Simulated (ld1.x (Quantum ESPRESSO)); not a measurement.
# Pseudopotential generation for lithium (Li): ultrasoft, BP86, non-relativistic.

```json
{
 "Element": "lithium",
 "Generator": "ld1.x (Quantum ESPRESSO) 7.5",
 "Type": "ultrasoft",
 "Functional": "BP86",
 "Relativity": "non-relativistic",
 "Frozen core": "[He]",
 "Valence charge": "1",
 "Reference configuration": "2s0.5 2p0.5",
 "Partial waves": "2s (bound): rcut 2.60, rcutus 2.75 bohr; 2s channel at 0.8 Ry: rcut 2.60, rcutus 2.75 bohr; 2p (bound): rcut 4.20, rcutus 4.50 bohr; 2p channel at 0.65 Ry: rcut 4.20, rcutus 4.50 bohr; 3d channel at 0.35 Ry: rcut 3.65, rcutus 4.30 bohr; 3d channel at 2.3 Ry: rcut 3.65, rcutus 4.30 bohr",
 "Local potential": "all-electron potential smoothed inside 2.10 bohr (lloc = -2)",
 "Core correction": "none",
 "Augmentation charge": "built from norm-conserving waves at rcut, not smoothed further"
}
```

All-electron outer shells of the reference configuration (BP86, non-relativistic, ld1.x):

```tsv
shell	level (eV)	outermost node (bohr)	outermost maximum (bohr)
1s	-52.84	–	0.36
2s	-3.22	0.83	3.12
2p	-1.43	–	3.91
```

Q: Does the generator finish with these settings?

A: No. ld1.x (Quantum ESPRESSO) 7.5 stopped with "run_pseudo: Errors in PS-KS equation": the pseudo-atom solver did not find the valence states with the expected number of nodes, which is the usual sign of a ghost state. Before that it printed "Warning: n=1, l=0 expected 0 nodes, found 1".

The run behind this lasted 2.1 s of wall time on one thread (processor not recorded).
